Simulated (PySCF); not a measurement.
# Highest orbital energy against ionisation energy along the halogens

Calculated with PySCF 2.14, no spin-orbit coupling. Each cell gives −ε(HOMO) / ΔSCF in eV; NIST values include spin-orbit coupling, (s) semi-empirical, (t) theoretical.

| species | UHF | LDA | PBE | PBE0 | r2SCAN | NIST (lowest levels) |
| --- | --- | --- | --- | --- | --- | --- |
| F⁺ (def2-QZVPPD, non-relativistic) | 35.665 / 33.401 | 26.185 / 35.279 | 26.455 / 35.428 | 29.038 / 35.259 | 27.054 / 35.124 | 34.971 |
| Cl⁺ (def2-QZVPPD, non-relativistic) | 23.656 / 22.593 | 18.348 / 23.978 | 18.369 / 23.844 | 19.951 / 23.839 | 18.716 / 23.803 | 23.814 |
| Br⁺ (def2-QZVPPD, non-relativistic) | 21.107 / 20.249 | 16.640 / 21.664 | 16.533 / 21.386 | 17.935 / 21.395 | 16.906 / 21.462 | 21.591 |
| I⁺ (def2-QZVPPD with the def2 core potential (28 electrons), ECP) | 18.404 / 17.687 | 14.713 / 19.043 | 14.557 / 18.732 | 15.767 / 18.749 | 14.866 / 18.774 | 19.131 |
| At⁺ (def2-QZVPPD with the def2 core potential (60 electrons), ECP) | 17.303 / 16.644 | 13.957 / 18.065 | 13.754 / 17.723 | 14.886 / 17.724 | 14.011 / 17.674 | 17.88 ± 0.02 (s) |

Question: How far is −ε(HOMO) from ΔSCF on average for each method, and why?

Answer: UHF 1.11 eV; LDA -5.64 eV; PBE -5.49 eV; PBE0 -3.88 eV; r2SCAN -5.06 eV. Hartree-Fock orbital energies lack relaxation and so exceed the ΔSCF value; semilocal functionals have convex E(N) from self-interaction, so their HOMO lies far too high; exact exchange moves hybrids part of the way back.

Run times: 5 of the runs behind this (PySCF) needed 0.23 to 1.1 s of wall time each (median 0.51 s), on one thread of Arm Neoverse V1. The hosts were shared with other jobs. Work shared with other runs, such as the integrals, isn't counted.
